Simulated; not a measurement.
Values are calculated unless marked as measured or tabulated.
Os3+, configuration [Xe] 4f14 5d5 (the NIST ground configuration). Code: a radial shooting solver on a logarithmic mesh with Libxc functionals. Model: Dirac Kohn-Sham, LDA (Slater exchange, Perdew-Wang correlation), spin-unpolarised, spherical densities, point nucleus; open shells are shared between the two j in proportion to 2j + 1.

Spin-orbit splittings of the eigenvalues, e(l+1/2) - e(l-1/2), with zeta = 2 splitting/(2l+1) and mean radii in bohr:

shell  occ.  splitting (eV)  zeta (eV)  <r> j=l-1/2  <r> j=l+1/2
2p        6            1530       1020      0.06132      0.06951
3p        6           333.5      222.3       0.1836       0.1987
3d       10           72.30      28.92       0.1735       0.1781
4p        6           78.59      52.39       0.4358       0.4697
4d       10           14.56      5.823       0.4826       0.4940
4f       14           2.812     0.8035       0.5518       0.5600
5p        6           12.54      8.362        1.092        1.189
5d        5           1.283     0.5131        1.584        1.629
6p        0           1.823      1.216        2.808        3.004

Timing: the run behind this took 0.26 s on one thread (processor not recorded).
